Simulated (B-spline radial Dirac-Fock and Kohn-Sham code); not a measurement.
**Auger decay of the M2 hole in No²⁺**

System: No²⁺ in the configuration 1s2 2s2 2p6 3s2 3p6 3d10 4s2 4p6 4d10 4f14 5s2 5p6 5d10 5f14 6s2 6p6, inside a Watson sphere of charge -2 and radius 2.4 Å (a model of the Madelung potential; inside it an electron's potential energy is raised by 12.0 eV).

The run's input, task.json:

```json
{"items": [{
  "Z": 102,
  "q": 2,
  "cfg": [[1, 0, 2], [2, 0, 2], [2, 1, 6], [3, 0, 2], [3, 1, 6], [3, 2, 10], [4, 0, 2], [4, 1, 6], [4, 2, 10], [4, 3, 14], [5, 0, 2], [5, 1, 6], [5, 2, 10], [5, 3, 14], [6, 0, 2], [6, 1, 6]],
  "A": 259,
  "rrms": 5.8989,
  "watson": [-2, 2.4],
  "do": ["binding", "quiet", "decay"],
  "holes": ["K", "L1", "L2", "L3", "M1", "M2", "M3", "M4", "M5", "N1", "N2", "N3", "N4", "N5", "N6", "N7"]
}]}
```

Run with: `python xray_run.py task.json out`

Calculated with an atomic code on a B-spline grid, using one-electron (LDA, Dirac) transition rates at Dirac-Fock energies. Kinetic energies are configuration averages from the vacuum level; the two-hole energies are estimated from single-hole states.

| transition | kinetic energy (eV) | width (meV) | share (%) |
| --- | --- | --- | --- |
| M2-M4N1 | 41.95 | 816 | 4.9 |
| M2-M4N2 | 249.6 | 864 | 5.2 |
| M2-M5N2 | 534.7 | 970 | 5.8 |
| M2-M4N3 | 677.6 | 397 | 2.4 |
| M2-M3N6 | 822.6 | 456 | 2.7 |
| M2-M3N7 | 844.7 | 344 | 2.1 |
| M2-M4N5 | 1076.0 | 572 | 3.4 |
| M2-M4N6 | 1506.0 | 2660 | 15.9 |
| M2-M4N7 | 1524.6 | 4230 | 25.3 |
| M2-M4O7 | 2178.3 | 403 | 2.4 |

Coster-Kronig rates are the weakest part of this model and often come out 1.5 to 2.5 times too large. The listed channels hold 70 % of the non-radiative rate. Summed by principal shells, of 16.7 eV in all: MMN 75.8 %, MMO 11.5 %, MNN 8.5 %, MNO 2.9 %, MMP 0.8 %, MNP 0.3 %.
